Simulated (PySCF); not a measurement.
Ranking problems on computed properties.

Species are written as SMILES; each is one conformer at its optimised geometry, gas phase, non-relativistic unless stated; the electronic structure was computed with PySCF and density fitting.

Dipoles, sizes and rotational constants follow the conformer. The torsions of the flexible species, by atom-mapped SMILES:
- `[CH3:1][C:2]#[C:3]/[CH:4]=[CH:5]\[O:6][C:7]([CH3:8])=[O:9]`: C4–C5–O6–C7 180°, C5–O6–C7–C8 -178°
- `[CH3:1]/[CH:2]=[C:3]([CH:4]=[O:5])/[CH:6]=[CH:7]\[CH:8]=[O:9]`: C2–C3–C4–O5 167°, C2–C3–C6–C7 37°, C6–C7–C8–O9 -160°
- `[CH3:1][O:2][C:3](=[O:4])[C:5]([F:6])=[C:7]([F:8])[F:9]`: C1–O2–C3–O4 0°, O2–C3–C5–F6 0°
- `[O:1]=[C:2]1[O:3][CH2:4][C@H:5]1[C:6]([F:7])([F:8])[F:9]`: C4–C5–C6–F7 49°
- `[CH2:1]=[CH:2]/[CH:3]=[CH:4]\[C:5](=[CH2:6])[C:7](=[O:8])[OH:9]`: C1–C2–C3–C4 -171°, C3–C4–C5–C6 39°, C4–C5–C7–O8 -17°, H–O9–C7–C5 180°
- `[O:1]=[C:2]([OH:3])/[CH:4]=[CH:5]/[C:6]([F:7])([F:8])[F:9]`: O1–C2–C4–C5 0°, C4–C5–C6–F7 121°, H–O3–C2–O1 0°
- `[CH3:1][O:2][C:3]1([C:4](=[O:5])[Cl:6])[CH2:7][CH2:8][CH2:9]1`: C1–O2–C3–C4 -67°, O2–C3–C4–O5 144°

Question: Rank by static isotropic polarisability, highest first (CAM-B3LYP/def2-SVPD at GFN2-xTB geometries).
A. `C=C(C#N)C#N`
B. `CC#C/C=C\OC(C)=O`
C. `C/C=C(C=O)/C=C\C=O`
D. `O=C(OC)C(F)=C(F)F`
E. `F[C@@H]1C=CO/C1=C/Cl`

Answer: B (97.3 au), C (94.2 au), E (75.2 au), D (59.9 au), A (54.6 au).

Give the two extremes of that set as polarisability volumes in Å³.

`C=C(C#N)C#N`: 8.10 Å³; `CC#C/C=C\OC(C)=O`: 14.42 Å³.

Question: Rank by electronic spatial extent ⟨r²⟩ about the centre of nuclear charge, highest first (CAM-B3LYP/def2-SVPD at GFN2-xTB geometries).
A. `C=C(C#N)C#N`
B. `O=C1OC[C@H]1C(F)(F)F`
C. `O=C(O)C(/C=C\C=C)=C`
D. `CC#C/C=C\OC(C)=O`

Answer: D (1810 bohr²), C (1537 bohr²), B (1017 bohr²), A (544 bohr²).

Give the two extremes of that set in Å².

`C=C(C#N)C#N`: 152 Å²; `CC#C/C=C\OC(C)=O`: 507 Å².

Question: Rank by HOMO energy, highest first (CAM-B3LYP/def2-SVPD at GFN2-xTB geometries).
A. `COC(=O)C(F)=C(F)F`
B. `CC(O/C=C\C#CC)=O`
C. `Clc1c[nH]cn1`
D. `F[C@@H]1C=CO/C1=C/Cl`
E. `C=C(C#N)C#N`
F. `C/C=C(C=O)/C=C\C=O`

Answer: B (-7.84 eV), C (-8.03 eV), D (-8.14 eV), F (-8.74 eV), A (-9.51 eV), E (-10.37 eV).

Question: Rank by lowest triplet excitation (Tamm–Dancoff), highest first (TDA CAM-B3LYP/def2-SVPD at GFN2-xTB geometries).
A. `ClC1=CNC=N1`
B. `F[C@@H]1C=CO/C1=C/Cl`
C. `C/C=C(C=O)/C=C\C=O`
D. `C=C/C=C\C(=C)C(=O)O`
E. `C(F)(F)(F)[C@H]1C(=O)OC1`

Answer: E (5.44 eV), A (4.38 eV), B (3.47 eV), C (2.95 eV), D (2.75 eV).

Give the two extremes of that set in kJ/mol.

`C=C/C=C\C(=C)C(=O)O`: 265 kJ/mol; `O=C1OC[C@H]1C(F)(F)F`: 525 kJ/mol.

Question: Rank by HOMO–LUMO gap, lowest first (CAM-B3LYP/def2-SVPD at GFN2-xTB geometries).
A. `C(/C=C\C=O)(C=O)=C\C`
B. `O(/C=C\C#CC)C(=O)C`
C. `O=C1OC[C@H]1C(F)(F)F`
D. `C(F)(F)=C(F)C(OC)=O`
E. `F[C@@H]1C=CO/C1=C/Cl`

Answer: A (7.42 eV), B (7.96 eV), E (8.12 eV), D (9.08 eV), C (10.88 eV).

Question: Rank by smallest rotational constant, lowest first (GFN2-xTB).
A. `COC1(C(=O)Cl)CCC1`
B. `O=C1OC[C@H]1C(F)(F)F`
C. `FC(F)(F)/C=C/C(=O)O`
D. `C#CC#C/C=C\C#CC`

Answer: D (0.613 GHz), C (0.701 GHz), A (0.996 GHz), B (1.120 GHz).

Give the two extremes of that set in cm⁻¹.

`C#CC#C/C=C\C#CC`: 0.0204 cm⁻¹; `O=C1OC[C@H]1C(F)(F)F`: 0.0374 cm⁻¹.

Cost: 11 timed runs behind this (inputs of 8 to 18 atoms) took 11 to 73 s of wall time each (median 50 s), on one thread of various Arm Neoverse and Intel Xeon processors (where recorded). Of these: TDDFT B3LYP/def2-SVPD (15 atoms), 50 s; TDDFT CAM-B3LYP/def2-SVPD (9 runs, 8 to 17 atoms), 11 to 73 s each. The times give a sense of scale, and aren't a controlled comparison. Some hosts were shared with other jobs, which can slow a run.
